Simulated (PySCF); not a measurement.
NMR problem set

- PBE0/pcSseg-1 with gauge-including orbitals
- GFN2-xTB geometry
- code: PySCF
- averaged over atoms made equivalent by symmetry, fast rotation or ring inversion, a single conformation, no relativistic terms, in vacuum

δ = σ(ref) − σ, references computed at the same level: TMS for $^{1}$H (σ = 31.72 ppm), $^{13}$C (σ = 186.93 ppm). Where no couplings were computed, multiplicities follow the n + 1 count of equivalent neighbours, and m marks all less simple cases (inequivalent or close neighbours, rings, F or P nearby). Shifts are as computed. Against solution values, carbons near 30 ppm lie about +3 ppm off and those near 130 ppm about +5 ppm; carbons on Cl a further +6 ppm. Of 1211 compounds with measured shifts, 218 miss one by over three times the rms of a fit or turn the order of signals round; such compounds aren't used in these exercises. Carbons bonded to Cl come out too deshielded.

Question: C8H16. $^{1}$H NMR (400 MHz, computed): δ 1.68 (m, 2H), 1.57 (m, 2H), 1.55 (m, 2H), 1.28 (m, 2H), 1.13 (m, 2H), 0.99 (d, 6H). $^{13}$C{$^{1}$H} NMR (computed): δ 44.0 (CH2), 37.1 (CH2), 30.7 (CH), 24.1 (CH2), 22.8 (CH3). Identify the compound.

Answer: `C[C@@H]1CCC[C@@H](C)C1`. Rings plus π bonds: 1 (1 ring in the answer). 5 carbon signals for 8 carbons: some carbons are equivalent by symmetry or fast rotation. Carbon types of the structure: 2 × CH, 4 × CH2, 2 × CH3, which accounts for all hydrogens. δC 30.7: sp3 CH in a ring; aliphatic region, no heteroatom directly attached. δC 22.8: methyl carbon; aliphatic region, no heteroatom directly attached. δH 1.57, 1.55, 1.28, 1.13: hydrogen on an sp3 CH2 in a ring; far from electronegative atoms and π systems. δH 0.99: hydrogen on a methyl carbon; far from electronegative atoms and π systems.

The data come from this structure; uniqueness wasn't tested.

Question: C3H7Cl3Si2. $^{1}$H NMR (500 MHz, computed): δ 5.17 (m, 2H), 4.77 (m, 2H), 3.18 (m, 1H), 0.79 (m, 1H), 0.43 (m, 1H). $^{13}$C{$^{1}$H} NMR (computed): δ 125.3, 56.2, -8.5. Identify the compound.

Answer: `ClC(Cl)(Cl)C1[SiH2]C[SiH2]1`. The formula gives 1 degree of unsaturation (1 ring in the answer). 3 carbon signals for 3 carbons: no two carbons are equivalent. Carbon types of the structure: 1 × C, 1 × CH, 1 × CH2, leaving 4 H on heteroatoms. δC 125.3: fully substituted sp3 carbon bonded to 3 Cl; 3 electronegative neighbours deshield it. δC -8.5: sp3 CH2 bonded to 2 Si; an electropositive neighbour leaves it electron-rich and shielded. δH 3.18: hydrogen on an sp3 CH bonded to 2 Si. δH 0.79, 0.43: hydrogen on an sp3 CH2 bonded to 2 Si; an electropositive neighbour shields it, as in TMS itself.

The data come from this structure; uniqueness wasn't tested.

Question: C5H13NSi. $^{1}$H NMR (400 MHz, computed): δ 6.52 (m, 1H), 4.70 (s, 3H), 4.20 (m, 1H), 3.98 (m, 1H), 3.25 (sept, 1H), 1.18 (d, 6H). $^{13}$C{$^{1}$H} NMR (computed): δ 143.6 (CH), 88.9 (CH2), 55.8 (CH), 25.2 (CH3). Identify the compound.

Answer: SMILES N(C=C)([SiH3])C(C)C. The formula gives 1 degree of unsaturation (no ring in the answer). 4 carbon signals for 5 carbons: some carbons are equivalent by symmetry or fast rotation. Carbon types of the structure: 2 × CH, 1 × CH2, 2 × CH3, leaving 3 H on heteroatoms. δC 143.6: alkene carbon bearing nitrogen; an sp2 carbon further deshielded by the attached heteroatom. δC 88.9: β carbon of an enol-ether or enamine type C=C; the O or N lone pair pushes π density onto this β carbon and shields it. δC 25.2: methyl carbon; saturated and bonded to C and H only. δH 6.52: hydrogen on an alkene carbon bearing nitrogen; olefinic region.

The shifts were computed for this structure.

Cost: 3 timed runs behind this (PBE0/pcSseg-1 NMR shielding; inputs of 15 to 24 atoms) needed 23 to 40 s of wall time each, on one thread of Arm Neoverse V2 or Intel Xeon 6975P-C (where recorded). Some hosts were shared with other jobs.
